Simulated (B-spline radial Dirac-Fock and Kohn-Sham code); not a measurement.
Cross section and asymmetry of the 6p1/2 subshell of Cm

System: neutral curium, [Rn] 5f6 6d1 7s2 7p1 (an excited configuration). The computed 6p1/2 threshold is 45.48 eV; without correlation, outer thresholds are uncertain by 1 to 2 eV. With an open shell the threshold is an average over the terms of the final ion.

Input file task.json (cfg lists n, l and occupation; rrms is the nuclear radius in fm):

```json
{"items": [{
  "Z": 96,
  "q": 0,
  "cfg": [[1, 0, 2], [2, 0, 2], [2, 1, 6], [3, 0, 2], [3, 1, 6], [3, 2, 10], [4, 0, 2], [4, 1, 6], [4, 2, 10], [4, 3, 14], [5, 0, 2], [5, 1, 6], [5, 2, 10], [5, 3, 6], [6, 0, 2], [6, 1, 6], [6, 2, 1], [7, 0, 2], [7, 1, 1]],
  "A": 247,
  "rrms": 5.8153,
  "do": ["binding", "quiet", "photo", "scan"],
  "hv": [21.22, 40.81, 80, 462.0, 1000, 1253.6, 1486.9, 4720.0, 9930.0, 15000, 34300.0, 61600.0, 66800.0, 80000, 176000.0, 188000.0]
}]}
```

Launch: `python xray_run.py task.json out`

These are calculated numbers from a radial atomic solver; the model is a relativistic central-field model (Hartree-Slater potential of the initial state, Latter tail, multipole expansion of the photon field, Dirac-Fock thresholds). Interchannel coupling and autoionising resonances are not included, so magnitudes near threshold are approximate.

```
kinetic energy (eV)  σ (Mb)     β
                1.5    3.95  1.42
                2.3    3.92  1.56
                3.7    3.80  1.69
                5.7    3.52  1.80
                9.0    3.01  1.88
               14.0    2.29  1.92
               21.9    1.53  1.91
               34.2   0.894  1.85
               53.5   0.465  1.69
               83.7   0.209  1.41
              130.9  0.0830  0.95
              204.6  0.0315  0.39
              319.9  0.0131  0.01
```

The cross section shows no minimum in this range. It is largest at the lowest energy, 3.95 Mb. β ranges from 0.01 (at 319.9 eV) to 1.92.
